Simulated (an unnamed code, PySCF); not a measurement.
CuF, charge -1, doublet, at a GFN2-xTB geometry (such geometries of metal compounds can be far from the true shape) (the multiplicity is a formal guess) (a gas-phase anion, which may not be bound at this level). Base run: CASSCF(3,3)/STO-3G in PySCF.

PySCF was given this input:
```python
from pyscf import gto, scf, mcscf
import numpy

mol = gto.M(
    atom='''
Cu   -0.00000000   -0.00000000   -0.36515679
F     0.00000000    0.00000000    1.17661631
''',
    basis='sto-3g',
    charge=-1,
    spin=1,
    verbose=4,
)

mf = scf.ROHF(mol)
mf.kernel()
mc = mcscf.CASSCF(mf, 3, 3)
mc.fix_spin_(ss=0.75)
mc.kernel()
occ = numpy.linalg.eigvalsh(mc.fcisolver.make_rdm1(mc.ci, mc.ncas, mc.nelecas))[::-1]
ss = mc.fcisolver.spin_square(mc.ci, mc.ncas, mc.nelecas)[0]
print('natural occupations', occ.round(4), ' <S^2>', round(ss, 4))
```

Programs used: unnamed code, PySCF; a row that names a program was run with it.

Variants of this job, named by their change:

```
change                                                ΔE vs base (kcal/mol)                 natural occupations  <S^2> of the state        outcome
----------------------------------------------------  ---------------------  ----------------------------------  ------------------  -------------
base                                                                  0.000                      1.00 1.00 1.00                0.75      converged
active space = 7 electrons, 5 orbitals                                    -                                   -                   -  not converged
code = unnamed; correction = SC-NEVPT2, all electrons                 -47.79                                   -                   -      converged
orbitals = fixed (CASCI); correction = SC-NEVPT2                          ?                      1.00 1.00 1.00                0.75      converged
active space = 9 electrons, 7 orbitals                               -23.42  1.97 1.72 1.71 1.33 1.28 0.95 0.04                0.75      converged
correction = SC-NEVPT2                                                    ?                      1.00 1.00 1.00                0.75      converged
state_average = 2 states                                               1.63                                   -                   -      converged
code = unnamed                                                        -14.96                                   -                   -      converged
active space = 5 electrons, 6 orbitals                               -23.06       1.97 1.13 1.00 0.87 0.03 0.00                0.75      converged
conv_tol = 1e-5                                                       0.000                      1.00 1.00 1.00                0.75      converged
active space = 3 electrons, 4 orbitals                               -0.135                 1.00 1.00 1.00 0.00                0.75      converged
```

Question: Some entries are withheld; supply them.

Answer: 
- orbitals = fixed (CASCI); correction = SC-NEVPT2, ΔE vs base (kcal/mol): -32.54
- correction = SC-NEVPT2, ΔE vs base (kcal/mol): -30.64
The base, with three singly occupied orbitals, is not the lowest CASSCF(3,3) solution: the unnamed code ended on a lower one at the same level. The two unnamed-code rows started from different SCF solutions.

Active orbitals are taken around the Fermi level unless the row says otherwise; CASSCF can end in different local minima, and two programs can end on different orbitals. State-averaged rows give the lowest state.

Open shells are given as the SCF converged; they aren't shown to be the lowest states, and a large step between rows can be another state.

A gas-phase anion may not be bound at this level; its values then depend on the basis.
